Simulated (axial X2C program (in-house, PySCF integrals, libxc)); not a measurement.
# SgF at several levels of theory

All values were computed with an in-house all-electron X2C program for linear molecules (integrals from PySCF). Spin-free means the one-electron spin-free X2C Hamiltonian; two-component (2c) means X2C with spin–orbit coupling and atomic mean-field two-electron Coulomb and Gaunt terms, so the difference of the two also holds small scalar two-electron terms. Basis: Sg dyall-v3z [15s16p12d9f2g], F dyall-v3z [6s5p2d1f] (cores contracted in-house); Gaussian nuclei, density fitting, unrestricted open shells. Masses: Sg 269 u (mass number), F 18.998 u.

State, spin-free: M_S = 3/2, Λ = 1 (beyond evenly filled blocks: π+α, δ+α, δ-α); electrons by block: σα: 20, σβ: 20, π+α: 12, π+β: 11, π-α: 11, π-β: 11, δ+α: 6, δ+β: 5, δ-α: 6, δ-β: 5, φ+α: 2, φ+β: 2, φ-α: 2, φ-β: 2. Fragments: Sg + F.

State, 2c: Ω = 1/2 (⟨Sz⟩ = -0.60, ⟨Lz⟩ = 1.10 at PBE0); electrons by block: 1/2: 32, -1/2: 31, 3/2: 17, -3/2: 17, 5/2: 7, -5/2: 7, 7/2: 2, -7/2: 2. Fragments: Sg + F.

```json
{"Hamiltonian": "spin-free", "level": "PBE0", "Re (Å)": "1.884", "ωe (cm⁻¹)": "685.9", "ωexe (cm⁻¹)": "3.24", "Be (cm⁻¹)": "0.2675", "De (eV)": "5.16", "D0 (eV)": "5.11", "k (mdyn/Å)": "4.92", "μ (D)": "-1.61"}
{"Hamiltonian": "spin-free", "level": "HF", "Re (Å)": "1.910", "ωe (cm⁻¹)": "654.6", "ωexe (cm⁻¹)": "3", "Be (cm⁻¹)": "0.2605", "De (eV)": "3.22", "D0 (eV)": "3.18", "k (mdyn/Å)": "4.48", "μ (D)": "-1.75"}
{"Hamiltonian": "spin-free", "level": "r2SCAN0", "Re (Å)": "1.879", "ωe (cm⁻¹)": "696.4", "ωexe (cm⁻¹)": "3.23", "Be (cm⁻¹)": "0.269", "De (eV)": "4.83", "D0 (eV)": "4.79", "k (mdyn/Å)": "5.07", "μ (D)": "-1.55"}
{"Hamiltonian": "spin-free", "level": "BP86", "Re (Å)": "1.899", "ωe (cm⁻¹)": "662.1", "ωexe (cm⁻¹)": "3.28", "Be (cm⁻¹)": "0.2635", "De (eV)": "5.57", "D0 (eV)": "5.52", "k (mdyn/Å)": "4.58", "μ (D)": "-1.38"}
{"Hamiltonian": "2c", "level": "PBE0", "Re (Å)": "1.897", "ωe (cm⁻¹)": "652.5", "ωexe (cm⁻¹)": "2.95", "Be (cm⁻¹)": "0.264", "De (eV)": "5.35", "D0 (eV)": "5.31", "k (mdyn/Å)": "4.45", "μ (D)": "-1.33"}
{"Hamiltonian": "2c", "level": "HF", "Re (Å)": "1.917", "ωe (cm⁻¹)": "617.7", "ωexe (cm⁻¹)": "2.18", "Be (cm⁻¹)": "0.2584", "De (eV)": "n/a", "D0 (eV)": "n/a", "k (mdyn/Å)": "3.99", "μ (D)": "-1.57"}
{"Hamiltonian": "2c", "level": "BP86", "Re (Å)": "1.914", "ωe (cm⁻¹)": "630.7", "ωexe (cm⁻¹)": "3", "Be (cm⁻¹)": "0.2594", "De (eV)": "5.60", "D0 (eV)": "5.56", "k (mdyn/Å)": "4.16", "μ (D)": "-1.22"}
```

Dipoles are positive if F is the positive end.

The state is a single determinant with fixed occupations, the lowest that a limited PBE0 search found. De is counted from the lowest determinant-based energies of the atoms at the same level, without counterpoise correction. De is not given where an atomic determinant may have missed its ground term or J level, or where the truncated virtual space spoils (T). Density functionals use the spin component along the axis (collinear). The 2c atoms are single determinants rather than J levels; their spin–orbit lowering is only partly caught, and De is too large by that part. This holds for PBE0, BP86. PBE0 can misorder states that lie within some tenths of an eV, so this need not be the ground state of the molecule. The nearest other spin-free determinant of the search, M_S = 3/2, Λ = 2, lies 0.42 eV up at the distance of the search. The functionals have no current-density term, which raises determinants with orbital currents, atoms included. With several unpaired electrons one determinant need not be a pure state. The determinant is spin-polarised beyond a pure state at some levels (its spin-free form has ⟨S²⟩ too high), which makes Re and μ there less reliable.

The spin-free and the 2c determinant differ in configuration, so the two halves of the table describe two states.

No reliable constants came from MP2 (2c), MP2 (spin-free), r2SCAN0 (2c): no minimum in range, unconverged points, a curve that is not smooth, a change of character along it, or the two Hamiltonians disagreeing along it.

Rough cost a point (2c) on 1 thread(s) of a shared host, integrals apart: PBE0 2.9 s, HF 4 s, BP86 0.8 s.

The whole task took 6.6 min on 1 thread of Arm Neoverse N1, with other jobs on the host.
